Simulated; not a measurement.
Molecule: C$_{2}$H$_{5}$BBr (charge 0, doublet). It need not be the lowest isomer of its formula. SMILES: [CH2]B(C)Br
Coordinates optimised at B3LYP-D3(BJ)/def2-TZVP:
```xyz
9

B      0.0633    -0.7932     0.5585
C      1.4310    -1.4243     0.7478
C     -1.2706    -1.3075     1.1830
Br    -0.0089     0.7992    -0.5721
H      2.3339    -1.0347     0.2928
H      1.5711    -2.3110     1.3587
H     -1.1342    -2.1915     1.8086
H     -1.9942    -1.5505     0.3986
H     -1.7429    -0.5269     1.7872
```
Charge 0, spin multiplicity 2.

Quantity: atomisation energy (electronic, to ground-state atoms), in kJ/mol. Cores are frozen in the correlated levels unless marked. Open shells are spin-unrestricted. Spin-orbit coupling is left out. The frozen core is the preceding noble-gas configuration, with the filled d and f shells of earlier blocks. Non-relativistic. The coupled-cluster limit lacks core correlation, which all-electron functionals hold. CBS marks a two-point X^-3 extrapolation of the correlation energy; Hartree-Fock from the larger set. [CCSD(T)-MP2]/basis is that difference in the basis named.

| level | program | atomisation energy (kJ/mol) |
|---|---|---|
| r2SCAN-D3(BJ)/def2-TZVPD | unnamed code + dftd3 | 3380.5 |
| B3LYP-D4/def2-TZVPD | unnamed code + dftd4 | 3345.6 |
| PBE0/6-31G* | unnamed code | 3375.4 |
| r2SCANh-D4/def2-TZVPD | unnamed code + dftd4 | 3366.5 |
| RI-MP2/CBS(cc-pVTZ,cc-pVQZ)+[CCSD(T)-MP2]/cc-pVTZ | unnamed code | [?] |

Problem. Complete the blanks.

Solution. 
- RI-MP2/CBS(cc-pVTZ,cc-pVQZ)+[CCSD(T)-MP2]/cc-pVTZ, atomisation energy (kJ/mol): 3321.3
